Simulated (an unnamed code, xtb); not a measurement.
# C4H10Se: which of two isomers lies lower

Structure a: `CC(C)(C)[SeH]`, a singlet. Structure b: `CCCC[SeH]`, a singlet. Both are isolated molecules in the gas phase, relaxed with PBE-D3(BJ)/def2-SVP; the shapes shown needn't be the lowest conformers.

a (Å):

```
atom    x (Å)    y (Å)    z (Å)
   C   1.8325  -0.5654   1.0803
   C   0.3194  -0.4098   0.9038
   C  -0.0180   0.8406   0.0868
   C  -0.2877  -1.6632   0.2613
  Se  -0.5573  -0.2824   2.7172
   H   2.2781   0.3226   1.5720
   H   2.3180  -0.6789   0.0856
   H   2.0795  -1.4557   1.6907
   H  -1.1123   0.9692  -0.0232
   H   0.3898   1.7571   0.5587
   H   0.4275   0.7581  -0.9294
   H   0.1457  -1.8076  -0.7512
   H  -1.3871  -1.5729   0.1492
   H  -0.0695  -2.5732   0.8559
   H   0.1727   0.9520   3.1078
```

b (Å):

```xyz
15

C     0.0913    3.5447    0.2173
C    -0.0484    2.1164    0.7444
C    -0.8023    1.1909   -0.2134
C    -0.9160   -0.2599    0.2492
Se   -2.0170   -0.5566    1.8728
H    -0.9028    4.0053    0.0388
H     0.6438    3.5704   -0.7453
H     0.6356    4.1937    0.9324
H    -0.5790    2.1299    1.7214
H     0.9593    1.6885    0.9480
H    -1.8202    1.5983   -0.3996
H    -0.2846    1.1894   -1.2008
H     0.0785   -0.7136    0.4338
H    -1.4220   -0.8828   -0.5150
H    -1.0038   -0.0343    2.8246
```

Quicker runs give these differences E(b) − E(a): GFN2-xTB +2.5 kcal/mol; HF/STO-3G −1.6 kcal/mol (at GFN2-xTB geometries); r2SCAN-D4/def2-SVP +3.2 kcal/mol (at GFN2-xTB geometries).

Problem. Which of the two would you expect CCSD(T)/def2-SVP + ΔMP2/def2-TZVPP electronic energies to favour?

Solution. Structure a; the calculation gives E(b) − E(a) = +4.2 kcal/mol.

How the difference moves with the method:

| level | geometry | E(b) − E(a) (kcal/mol) | departure from the last row (kcal/mol) | job, with rough time for the two |
| --- | --- | --- | --- | --- |
| GFN2-xTB | GFN2-xTB | +2.5 | −1.7 | optimisation |
| HF/STO-3G | GFN2-xTB | −1.6 | −5.7 | single point, 0.32 s |
| r2SCAN-D4/def2-SVP | GFN2-xTB | +3.2 | −1.0 | single point, 3 s |
| PBE-D3(BJ)/def2-SVP | PBE-D3(BJ)/def2-SVP | +2.3 | −1.9 | optimisation, 14 s |
| HF/def2-SVP | PBE-D3(BJ)/def2-SVP | +0.5 | −3.6 | part of the CCSD(T) run |
| MP2/def2-SVP | PBE-D3(BJ)/def2-SVP | +4.9 | +0.7 | part of the CCSD(T) run |
| CCSD(T)/def2-SVP | PBE-D3(BJ)/def2-SVP | +3.9 | −0.3 | single point |
| CCSD(T)/def2-SVP + ΔMP2/def2-TZVPP | PBE-D3(BJ)/def2-SVP | +4.2 |  | single point, 46 s |

As drawn, both hold the same kinds of bond in the same numbers. Structure a has 3 methyl groups, b 1.

HF/STO-3G puts the two in the other order. The largest departure from CCSD(T)/def2-SVP + ΔMP2/def2-TZVPP is that of HF/STO-3G, 5.7 kcal/mol. The last row adds to CCSD(T) the change of the MP2 difference between the two basis sets, here +0.3 kcal/mol.

With thermal terms from frequencies at re-optimised GFN2-xTB minima (ideal gas, soft modes damped towards free rotors, one conformer each, 298.15 K, 1 atm): the zero-point term adds +0.7 kcal/mol; ΔH is +4.7 and ΔG +4.3 kcal/mol.

The correlated steps freeze 13 core orbitals; the filled d shell of Se is correlated, in a basis made for valence electrons. Codes used: unnamed code, xtb 6.7.1; the last row on 4 threads of Arm Neoverse V2 on a shared host.

Wall times with 15 atoms in the input: unnamed code (10 runs), 0.16 to 17 s each. They ran on 4 threads of Arm Neoverse V2. Each time covers all that its run computed. The machines were shared, and the unnamed code was a development build.
